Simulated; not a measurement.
Reactions of Cl2H6N2OSi2 (`N[SiH](O)[Si](N)(Cl)Cl`).

Program: an electronic-structure code. Geometries: PBE0-D4/def2-TZVP. ΔE: electronic, gas phase. CBS: MP2 limit from def2 TZ/QZ plus the TZ coupled-cluster correction, frozen cores. For Ga outer-core shells are correlated without core-valence functions, which leaves a few kJ/mol of doubt a bond. Scalar relativity is left out up to krypton. One conformer a species, not always the lowest.

```
                                                                                          reaction  MP2/CBS(def2) (kJ/mol)  HF/CBS(def2) (kJ/mol)  CCSD(T)/CBS(def2) (kJ/mol)
    `N[SiH](O)[Si](N)(Cl)Cl` + `N#[C][GaH][Cl]` → `N[Si@H](Cl)[Si@@H](N)O` + `N#[C][Ga]([Cl])[Cl]`                       2                    -12                          -1
               `N[SiH](O)[Si](N)(Cl)Cl` + `N[SiH](S)Cl` → `N[SiH](O)S` + `N[SiH](Cl)[Si](N)(Cl)Cl`                      -8                    -11                          -8
                          `N[SiH](O)[Si](N)(Cl)Cl` + `BBC=N` → `N[SiH2][Si](N)(Cl)Cl` + `BBC(=N)O`                     127                    119                         125
               `N[SiH](O)[Si](N)(Cl)Cl` + `N[SiH](F)S` → `N[Si@H](F)S[Si@@H](N)O` + `N[SiH](Cl)Cl`                     -97                    -88                         -88
                               `N[SiH](O)[Si](N)(Cl)Cl` + `NCF` → `NC[SiH](N)O` + `N[Si](F)(Cl)Cl`                    -204                   -205                        -194
`N[SiH](O)[Si](N)(Cl)Cl` + `N[SiH2][SiH](N)Cl` → `N[Si@H](Cl)[Si@@H](N)O` + `N[SiH2][Si](N)(Cl)Cl`                      -1                     -1                          -1
```

Largest T1 diagnostic: 0.015, for `BBC=N`.

Wall-clock times of runs on species here (5 to 14 atoms): PBE0-D4/def2-TZVP relaxation (17 runs), 8 s to 3.5 min each on 2 to 4 threads, plus one NVIDIA H100 GPU for 5 of the runs; PBE0-D4/def2-TZVP vibrational analysis (11 runs), 32 s to 2.7 min each on 2 to 4 threads. They ran on various AMD EPYC and Arm Neoverse processors (where recorded). Some hosts and some GPUs were shared with other jobs. The program was a development build.
